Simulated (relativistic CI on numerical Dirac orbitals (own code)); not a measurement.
## Slater and spin-orbit integrals, Ts LX

Calculated at this level of theory: Dirac-Coulomb-Breit CI, orbitals from a KLI potential per configuration, model QED (radiative potential, 1s self-energy scaled to tabulated hydrogen-like ionisation energies up to Z = 110 and extrapolated), unscaled Slater integrals (own radial code, finite nucleus).

Slater integrals F^k, G^k are unscaled and averaged over j, outside the closed core [Ar] 3d10; ζ comes from projecting the Hamiltonian with its Breit term on Σ l·s of the shell.

- 4s2 4p6 4d10 4f12: F^2(4f,4f) = 477520, F^4(4f,4f) = 312980, F^6(4f,4f) = 229450, ζ(4f) = 113750 cm⁻¹; <r>(4f) = 0.2224, <r^2>(4f) = 0.05624 (bohr units).
- 4s2 4p6 4d9 4f13: ζ(4d) = 528460, F^2(4d,4f) = 418820, F^4(4d,4f) = 271380, G^1(4d,4f) = 419630, G^3(4d,4f) = 291500, G^5(4d,4f) = 214780, ζ(4f) = 113200 cm⁻¹; <r>(4d) = 0.2393, <r^2>(4d) = 0.06575, <r>(4f) = 0.2226, <r^2>(4f) = 0.05635 (bohr units).
- 4s2 4p6 4d10 4f11 5s: F^2(4f,4f) = 479740, F^4(4f,4f) = 314520, F^6(4f,4f) = 230610, ζ(4f) = 114980, G^3(4f,5s) = 73397 cm⁻¹; <r>(4f) = 0.2215, <r^2>(4f) = 0.05578, <r>(5s) = 0.3759, <r^2>(5s) = 0.1583 (bohr units).

Averages of the first 10 configurations, taken without configuration mixing, which lowers the lowest level and can move excited configurations by several eV; other configurations of the list can lie among them:

| Configuration | Parity | States | Average energy above the lowest level (eV) |
| --- | --- | --- | --- |
| 4s2 4p6 4d10 4f12 | even | 91 | 47.3 |
| 4s2 4p6 4d9 4f13 | odd | 140 | 658.9 |
| 4s2 4p6 4d10 4f11 5s | odd | 728 | 570.8 |
| 4s2 4p6 4d8 4f14 | even | 45 | 1275.1 |
| 4s2 4p6 4d10 4f10 5s2 | even | 1001 | 1112.5 |
| 4s2 4p5 4d10 4f13 | even | 84 | 1511.6 |
| 4s2 4p6 4d10 4f11 5p | even | 2184 | 962.1 |
| 4s2 4p6 4d10 4f10 5s 5p | odd | 12012 | 1499.2 |
| 4s2 4p6 4d9 4f12 5s | even | 1820 | 1177.6 |
| 4s2 4p6 4d8 4f13 5s | odd | 1260 | 1789.0 |

The calculation behind this took 1.7 s (wall time) on one thread (processor not recorded).
